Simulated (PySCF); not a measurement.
**Ionisation energy of Ra(58+) by level of theory**

Ra(58+) [Ar] 3d10 4s2 (1S) → Ra(59+) [Ar] 3d10 4s1 (2S), as a difference of total energies. All numbers are calculated (PySCF 2.14, the non-relativistic Hamiltonian (point nucleus), in an even-tempered Gaussian basis (17 s from 8.9 bohr⁻², ratio 2.5; 11 p from 12 bohr⁻², ratio 2.5; 7 d from 20 bohr⁻², ratio 2.5; 4 f from 51 bohr⁻², ratio 2.7; 4 g from 77 bohr⁻², ratio 2.7)). Correlated levels: outer shells: [Ne] frozen; virtual orbitals above 40 to 60 times the deepest correlated orbital energy dropped. The calculations carry no spin-orbit coupling.

| method | ionisation energy (eV) | difference from reference (eV) |
| --- | --- | --- |
| UHF | 3601.7 | -357.3 |
| LDA | 3609.9 | -349.1 |
| PBE | 3611.0 | -348.0 |
| PBE0 | 3608.9 | -350.1 |
| r2SCAN | 3603.8 | -355.2 |
| r2SCAN0 | 3603.7 | -355.3 |
| B97-3 | 3608.4 | -350.6 |
| MP2 (outer shells) | 3605.6 | -353.4 |
| SCS-MP2 (outer shells) | 3605.9 | -353.1 |

Reference: 3959 ± 6 eV (theoretical estimate listed by NIST; NIST Atomic Spectra Database, ionization energies).

The gap to the reference is mostly relativistic.
